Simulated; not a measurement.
Q: All-electron atom: Lv in [Rn] 5f14 6d8 7s2 7p6 (a chosen configuration; the ground configuration is not known). Method: scalar-relativistic Kohn-Sham, PBE, spin-polarised, spherical densities, point nucleus; open shells are filled with parallel spins first (spin-orbit coupling, left out, can overturn this in heavy ions); computed with a radial shooting solver on a logarithmic mesh with Libxc functionals. Some entries of the table are withheld. Estimate them.

orbital,occ.,eigenvalue (eV),<r> (bohr)
1s up,1,-214655.1,0.008997
1s down,1,-214655.1,0.008997
2s up,1,-44579.58,0.03798
2s down,1,-44579.46,0.03798
2p up,3,-32111.46,0.03967
2p down,3,-32111.34,0.03967
3s up,1,-12054.65,0.10000
3s down,1,-12054.59,0.10000
3p up,3,-8756.166,0.1118
3p down,3,-8756.111,0.1118
3d up,5,-6991.828,0.1037
3d down,5,-6991.736,0.1037
4s up,1,-3521.512,0.2135
4s down,1,-3521.403,0.2135
4p up,3,-2460.583,0.2447
4p down,3,-2460.492,0.2447
4d up,5,-1790.560,0.2531
4d down,5,-1790.450,0.2531
4f up,7,-1187.647,0.2393
4f down,7,-1187.541,0.2393
5s up,1,-961.8256,0.4188
5s down,1,-961.5891,0.4188
5p up,3,-606.7724,0.4929
5p down,3,-606.5653,0.4929
5d up,5,-359.1624,0.5531
5d down,5,-358.9591,0.5530
6s up,1,-203.8857,0.8339
6s down,1,-203.2046,0.8323
5f up,7,-135.1032,0.6397
5f down,7,-134.7872,0.6388
6p up,3,-103.1243,1.043
6p down,3,-101.8735,1.041
6d up,5,(1),1.360
6d down,3,(2),1.366
7s up,1,(3),(4)
7s down,1,(5),(6)
7p up,3,-7.0729,2.760
7p down,3,-6.8382,2.797

A: 
(1) 6d up eigenvalue (eV): -33.5652
(2) 6d down eigenvalue (eV): -32.1614
(3) 7s up eigenvalue (eV): -26.6075
(4) 7s up <r> (bohr): 1.854
(5) 7s down eigenvalue (eV): -25.7279
(6) 7s down <r> (bohr): 1.872

The run behind this took 0.44 s of wall time on one thread of Arm Neoverse V2. The host was shared with other jobs.
